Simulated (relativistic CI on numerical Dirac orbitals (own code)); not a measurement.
Charge states of polonium

Computed by Dirac-Coulomb-Breit CI, KLI orbitals optimised for each configuration, model QED, valence Slater integrals scaled by 0.9 (own radial code, finite nucleus).

Each species is treated in one configuration, given outside its closed core. Radial values are for the open shell of highest l, unscaled and averaged over j; ζ includes the Breit term. Labels give the leading LS character, summed over repeated terms.

```csv
Ion,Configuration,Its lowest level,LS weight (%),⟨r⟩ (bohr),⟨r²⟩ (bohr²),F² (cm⁻¹),F⁴ (cm⁻¹),g_J,g√(J(J+1))
Po²⁴⁺,4d¹⁰4f¹⁴,¹S0,100,,,,,,0.00
Po²⁵⁺,4d¹⁰4f¹³,²F°7/2,100,0.4008,0.1867,,,1.139,4.52
Po²⁶⁺,4d¹⁰4f¹²,³H6,97,0.3953,0.1812,260900,168800,1.158,7.51
Po²⁷⁺,4d¹⁰4f¹¹,⁴I°15/2,88,0.3901,0.176,265200,171800,1.180,9.42
Po²⁸⁺,4d¹⁰4f¹⁰,⁵I8,71,0.385,0.1711,269400,174800,1.204,10.22
Po²⁹⁺,4d¹⁰4f⁹,⁶H°15/2,58,0.3801,0.1665,273600,177700,1.256,10.03
Po³⁰⁺,4d¹⁰4f⁸,⁷F6,53,0.3754,0.1621,277800,180700,1.386,8.98
Po³¹⁺,4d¹⁰4f⁷,⁸S°7/2,53,0.3708,0.1579,281900,183600,1.801,7.15
Po³²⁺,4d¹⁰4f⁶,J = 0 (mixed),44,0.3664,0.1539,286000,186400,,0.00
Po³³⁺,4d¹⁰4f⁵,J = 5/2 (mixed),36,0.3622,0.1501,290100,189300,0.595,1.76
Po³⁴⁺,4d¹⁰4f⁴,⁵I4,60,0.358,0.1464,294100,192100,0.700,3.13
Po³⁵⁺,4d¹⁰4f³,⁴I°9/2,70,0.354,0.143,298100,194900,0.786,3.91
Po³⁶⁺,4d¹⁰4f²,³H4,83,0.3501,0.1396,302100,197700,0.833,3.73
Po³⁷⁺,4d¹⁰4f,²F°5/2,100,0.3463,0.1365,,,0.852,2.52
Po³⁸⁺,4d¹⁰,¹S0,100,,,,,,0.00
Po³⁹⁺,4d⁹,²D5/2,100,0.3636,0.1513,,,1.195,3.53
Po⁴⁰⁺,4d⁸,³F4,86,0.3612,0.1492,277300,188700,1.210,5.41
Po⁴¹⁺,4d⁷,⁴F9/2,57,0.3588,0.1473,279000,190000,1.221,6.07
Po⁴²⁺,4d⁶,J = 4 (mixed),41,0.3564,0.1453,280800,191200,1.239,5.54
Po⁴³⁺,4d⁵,J = 5/2 (mixed),26,0.3541,0.1435,282500,192400,1.274,3.77
Po⁴⁴⁺,4d⁴,?,?,?,?,?,?,?,?
Po⁴⁵⁺,4d³,J = 3/2 (mixed),43,0.3496,0.1398,285900,194800,0.731,1.42
Po⁴⁶⁺,4d²,³F2,73,0.3474,0.138,287500,196000,0.768,1.88
Po⁴⁷⁺,4d,²D3/2,100,0.3452,0.1363,,,0.793,1.54
```

(1) Fill in the row of Po⁴⁴⁺.

## Answers

(1) Its lowest level ³P0; LS weight (%) 61; ⟨r⟩ (bohr) 0.3518; ⟨r²⟩ (bohr²) 0.1416; F² (cm⁻¹) 284200; F⁴ (cm⁻¹) 193600; g√(J(J+1)) 0.00.

Run times: 24 timed runs behind this took 0.05 to 0.12 s of wall time each (median 0.07 s), on one thread (processor not recorded).
